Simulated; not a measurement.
`F[CH](F)[GaH2]` + `C=CF` → `F/C=C/C(F)F` + `[GaH3]`  (formal exchange of groups at a C–Ga bond)

Calculated with an electronic-structure code (gas phase, PBE0-D4/def2-TZVP geometries, no zero-point term in ΔE). CCSD(T)/CBS adds triple-zeta CCSD(T) − MP2 to the extrapolated MP2 energy (def2 sets, frozen cores). DFT in def2-TZVPP. For Ga outer-core shells are correlated without core-valence functions, which leaves a few kJ/mol of doubt a bond. Scalar relativity is left out up to krypton. Each species was taken in one conformer, which may not be the lowest.

`F[CH](F)[GaH2]`:

Cartesian coordinates in Å:
```
F 0.580 1.034 -1.374
C -0.323 0.723 -0.385
F -1.506 0.417 -1.001
Ga 0.397 -0.880 0.622
H -0.492 1.643 0.186
H 0.974 -0.678 2.065
H 0.370 -2.259 -0.113
```

`C=CF`:

Cartesian coordinates in Å:
```
C 0.561 0.362 -0.215
C -0.515 -0.259 0.221
F -0.749 -1.549 -0.035
H 1.310 -0.149 -0.806
H 0.699 1.408 0.021
H -1.306 0.187 0.815
```

`F/C=C/C(F)F`:

Z-matrix (Å, degrees):
```
C
F 1 1.361
F 1 1.357 2 107.4
C 1 1.486 2 110.0 3 -121.5
H 1 1.096 2 107.0 3 115.3
C 4 1.319 1 122.2 2 122.6
H 4 1.083 1 116.9 2 -57.8
F 6 1.330 4 121.7 1 179.8
H 6 1.083 4 125.3 1 -0.1
```

`[GaH3]`:

```xyz
4

Ga    0.000    0.000    0.000
H     1.167    0.072    1.045
H    -0.896    1.260   -0.263
H    -0.272   -1.332   -0.781
```

| level | ΔE (kJ/mol) |
| --- | --- |
| r2SCAN | -17.7 |
| MP2/def2-SVP | -32.1 |
| MP2/def2-TZVPP | -18.6 |
| CCSD/CBS(def2) | -13.9 |

**Question.** What does CCSD(T)/CBS give? (An estimate is asked.)

**Answer.** The program gave: -13.3 kJ/mol. The listed levels differ from it by -4.4, -18.8, -5.3, -0.6 kJ/mol.

**Question.** What do rigid-rotor, harmonic-oscillator terms from PBE0-D4/def2-TZVP frequencies (298.15 K, 1 bar) make of the CCSD(T)/CBS value? (Best estimate.)

**Answer.** Computed: ΔZPE = -4.5 kJ/mol, ΔH = -18.6 kJ/mol, ΔS = -44 J/(mol·K), ΔG = -5.6 kJ/mol. Modes under 50 cm⁻¹ make the entropy rough.

Largest T1 diagnostic among the species: 0.013.

From BLYP to BHLYP (50 % exact exchange), in def2-TZVPP and without D4, ΔE moves by −16.9 kJ/mol. In def2-TZVPP, CCSD(T) changes the Hartree–Fock value by +9.5 kJ/mol (the triples alone add +0.6 kJ/mol) and MP2 changes it by +9.1 kJ/mol. Leaving LDA and LC-ωPBE aside and taking each functional with its dispersion term where it has one, the values, not all of them listed here, spread over 24.3 kJ/mol, from B97M-V to BLYP-D4. LDA lies −15.5 kJ/mol from PBE without D4.

CCSD(T)/CBS has its own doubt, a few kJ/mol and more with outer-core shells, so smaller differences from it don't rank the levels.

Wall times of runs on species here (4 to 9 atoms): BLYP-D4/def2-TZVPP single point (4 runs), 0.7 to 1.9 s each; PBE0-D4/def2-TZVPP single point (4 runs), 0.75 to 2.5 s each; CCSD(T)/def2-SVP single point (4 runs), 0.65 to 4.4 s each; B97M-V/def2-TZVPP single point (4 runs), 2.4 to 8.5 s each; CCSD(T)/def2-TZVPP single point (4 runs), 2.8 s to 2 min each; PBE0-D4/def2-TZVP vibrational analysis (4 runs), 14 to 91 s each. They ran on 2 to 4 threads of Arm Neoverse V2 (where recorded). Some hosts were shared, and the program was a development build.
